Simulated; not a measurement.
The numbers below are computed, except where a source is named.
No LXXXVIII, 15 electrons, occupied as [Ne] 3s2 3p3. Level of theory: scalar-relativistic Kohn-Sham, r2SCAN, spin-polarised, spherical densities, finite nucleus; open shells are filled with parallel spins first (spin-orbit coupling, left out, can overturn this in heavy ions); meta-GGA in the generalised Kohn-Sham scheme; Fermi nuclear charge, rms radius 5.9 fm (estimated from 0.836 A^(1/3) + 0.57 fm) (a radial shooting solver on a logarithmic mesh with Libxc functionals).

Normalised radial functions P(r) = r R(r), r in bohr:

r	2s up	3p down
0.0007532	1.3707	0.0224
0.0008425	1.4619	0.0267
0.0009349	1.5498	0.0314
0.001037	1.6405	0.0369
0.001151	1.7336	0.0434
0.001287	1.8360	0.0516
0.001429	1.9323	0.0606
0.001585	2.0289	0.0712
0.001773	2.1321	0.0846
0.001967	2.2258	0.0992
0.002183	2.3159	0.1163
0.002442	2.4069	0.1379
0.002709	2.4834	0.1614
0.003006	2.5497	0.1888
0.003336	2.6029	0.2205
0.003731	2.6419	0.2602
0.00414	2.6572	0.3030
0.004593	2.6483	0.3521
0.005138	2.6067	0.4130
0.005701	2.5334	0.4777
0.006326	2.4220	0.5509
0.007075	2.2540	0.6400
0.007851	2.0487	0.7327
0.008711	1.7921	0.8351
0.009666	1.4813	0.9471
0.01081	1.0841	1.0776
0.012	0.6575	1.2064
0.01331	0.1781	1.3403
0.01489	-0.3910	1.4864
0.01652	-0.9589	1.6189
0.01833	-1.5517	1.7420
0.0205	-2.1988	1.8551
0.02275	-2.7859	1.9323
0.02525	-3.3358	1.9717
0.02801	-3.8232	1.9612
0.03133	-4.2487	1.8804
0.03477	-4.5263	1.7282
0.03858	-4.6713	1.4920
0.04315	-4.6654	1.1373
0.04788	-4.5072	0.7148
0.05312	-4.2113	0.2110
0.05942	-3.7627	-0.4026
0.06593	-3.2586	-1.0091
0.07316	-2.7090	-1.6140
0.08118	-2.1545	-2.1741
0.0908	-1.5956	-2.6738
0.1007	-1.1435	-2.9969
0.1118	-0.7731	-3.1520
0.125	-0.4719	-3.1162
0.1387	-0.2771	-2.9048
0.154	-0.1503	-2.5538
0.1722	-0.0706	-2.0757
0.1911	-0.0316	-1.5999
0.212	-0.0127	-1.1492
0.2352	-0.0046	-0.7645
0.2631	-0.0013	-0.4488
0.292	-0.0003	-0.2487
0.324	-0.0001	-0.1246
0.3624	0.0000	-0.0523
0.4021	0.0000	-0.0205

2s up: eigenvalue -37770 eV, 1 radial node at r = 0.0138 bohr, <r> = 0.0483 bohr, 90 % of the charge inside 0.0757 bohr. 3p down (empty): eigenvalue -13306.4 eV, 1 radial node at r = 0.0553 bohr, <r> = 0.123 bohr, 90 % of the charge inside 0.183 bohr.

The calculation behind this needed 0.1 s on one thread (processor not recorded).
